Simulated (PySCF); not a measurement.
**Og¹¹⁴⁺ (oganesson, charge +114): Hartree-Fock from Schrödinger to Dirac-Coulomb-Breit**

Occupied: 1s1/2, 2s1/2. Hartree-Fock calculated with PySCF 2.14 in an even-tempered Gaussian basis (17 s from 49 bohr⁻², ratio 2.3; 16 p from 58 bohr⁻², ratio 2.3), Gaussian nucleus throughout. NR is non-relativistic, sf-X2C the spin-free one-electron X2C Hamiltonian, X2C adds the bare one-electron spin-orbit term, X2C-SNSO screens it by Boettger's factors, DC is four-component Dirac-Coulomb, and the Gaunt and Breit terms are added at first order (total energies over the DC spinors, levels after relaxing the spinors in that mean field). QED terms are absent. Levels marked empty are virtual spinors of this ion.

```tsv
Hamiltonian	E (hartree)	E − E(DC) (hartree)	CPU seconds
NR	-17216.6233	5572.8087	0.45
sf-X2C	-22760.3089	29.1231	0.28
X2C	-22760.3089	29.1231	0.28
X2C-SNSO	-22760.3089	29.1231	0.28
DC	-22789.4320	0.0000	5.2
DC+Gaunt	-22750.4511	38.9809	9.3
DC+Breit	-22751.4798	37.9522	67
```

| level (eV) | NR | sf-X2C | X2C | X2C-SNSO | DC | DC+Gaunt | DC+Breit |
| --- | --- | --- | --- | --- | --- | --- | --- |
| 1s1/2 | -186136.4 | -241918.0 | -241918.0 | -241918.0 | -242582.9 | -241666.0 | -241679.5 |
| 2s1/2 | -45608.0 | -63438.0 | -63438.0 | -63438.0 | -63555.5 | -63421.9 | -63435.8 |
| 2p1/2 (empty) | -44933.9 | -50062.6 | -62831.5 | -62452.0 | -62661.4 | -62429.9 | -62449.5 |
| 2p3/2 (empty) | -44933.9 | -50062.6 | -46845.8 | -46892.5 | -46910.9 | -46823.9 | -46845.9 |
| 3s1/2 (empty) | -19918.2 | -25772.3 | -25772.3 | -25772.3 | -25803.8 | -25768.8 | -25774.4 |

| interval (eV) | X2C | X2C-SNSO | DC | DC+Gaunt | DC+Breit |
| --- | --- | --- | --- | --- | --- |
| 2p3/2 − 2p1/2 | 15990 | 15560 | 15750 | 15610 | 15600 |

Weight of the small component: 1s1/2 0.237, 2s1/2 0.0620, 2p1/2 0.0625, 2p3/2 0.0465, 3s1/2 0.0251.

The whole ladder took 84 s of wall time on 1 thread of Neoverse-V1 (shared host), launched as `OMP_NUM_THREADS=1 python relrun3.py TASK.json OUT` (a driver that calls PySCF for each Hamiltonian).

Dirac-Coulomb iterations, started from the X2C spinors:

```
with_ssss True, with_gaunt False, with_breit False
light speed = 137.03599967994
init E= -22164.1574480573
cycle= 1 E= -22789.4309792412  delta_E= -625  |g|= 12.4  |ddm|= 0.213
cycle= 2 E= -22789.4319737328  delta_E= -0.000994  |g|= 0.023  |ddm|= 0.00165
cycle= 3 E= -22789.4319737462  delta_E= -1.34e-08  |g|= 6.02e-05  |ddm|= 9.27e-06
```
